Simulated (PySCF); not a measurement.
Isomers of C5H12Si, from PySCF, PBE0-D3(BJ)/def2-SVP geometry optimisation, gas phase. One conformer each, no zero-point energy, no frequencies.

Question: Which isomer lies lowest at this level?
A. `[CH3:1][CH2:2][CH2:3][C@@H:4]1[CH2:5][SiH2:6]1` with C1–C2–C3–C4 179°, C2–C3–C4–C5 -74°: A = 8395, B = 1189, C = 1128 MHz, dipole 0.23 D
B. `[CH2:1]=[CH:2][SiH2:3][CH2:4][CH2:5][CH3:6]` with C1–C2–Si3–C4 123°, C2–Si3–C4–C5 179°, Si3–C4–C5–C6 180°: A = 9525, B = 992.1, C = 953.5 MHz, dipole 0.74 D
C. `[CH3:1][C@H:2]1[CH2:3][C@H:4]([SiH3:5])[CH2:6]1` with C1–C2–C3–C4 140°, C2–C3–C4–Si5 100°, C3–C4–C6–C2 17°, C1–C2–C6–C4 -140°: A = 6843, B = 1521, C = 1455 MHz, dipole 0.98 D
D. `[CH3:1][C@H:2]1[CH2:3][C@@H:4]([SiH3:5])[CH2:6]1` with C1–C2–C3–C4 142°, C2–C3–C4–Si5 -141°, C3–C4–C6–C2 19°, C1–C2–C6–C4 -142°: A = 7044, B = 1428, C = 1364 MHz, dipole 1.11 D
E. `[SiH3:1][CH:2]1[CH2:3][CH2:4][CH2:5][CH2:6]1` with Si1–C2–C3–C4 167°, C2–C3–C4–C5 -31°, C3–C4–C5–C6 8°, C4–C5–C6–C2 18°: A = 6030, B = 1757, C = 1472 MHz, dipole 0.96 D

Answer: E. That is `[SiH3]C1CCCC1`, 15.1 kcal/mol below the next.

```tsv
SMILES	mapped SMILES	E (Eh)	relative (kcal/mol)	relative (kJ/mol)	dipole (D)
[SiH3]C1CCCC1	[SiH3:1][CH:2]1[CH2:3][CH2:4][CH2:5][CH2:6]1	-486.66244	0.0	0.0	0.96
C=C[SiH2]CCC	[CH2:1]=[CH:2][SiH2:3][CH2:4][CH2:5][CH3:6]	-486.63844	15.1	63.0	0.74
C[C@H]1C[C@@H]([SiH3])C1	[CH3:1][C@H:2]1[CH2:3][C@@H:4]([SiH3:5])[CH2:6]1	-486.63536	17.0	71.1	1.11
C[C@H]1C[C@H]([SiH3])C1	[CH3:1][C@H:2]1[CH2:3][C@H:4]([SiH3:5])[CH2:6]1	-486.63506	17.2	71.9	0.98
CCC[C@@H]1C[SiH2]1	[CH3:1][CH2:2][CH2:3][C@@H:4]1[CH2:5][SiH2:6]1	-486.62357	24.4	102.0	0.23
```

As drawn, the highest has a three-membered ring, which the lowest lacks.

Cost: 5 timed runs behind this (PBE0-D3(BJ)/def2-SVP geometry optimisation; inputs of 18 atoms) took 34 s to 2.8 min of wall time each (median 91 s), on one thread of Arm Neoverse V1 or Intel Xeon at 2.5 GHz (where recorded). Some hosts were shared, so the times are rough.
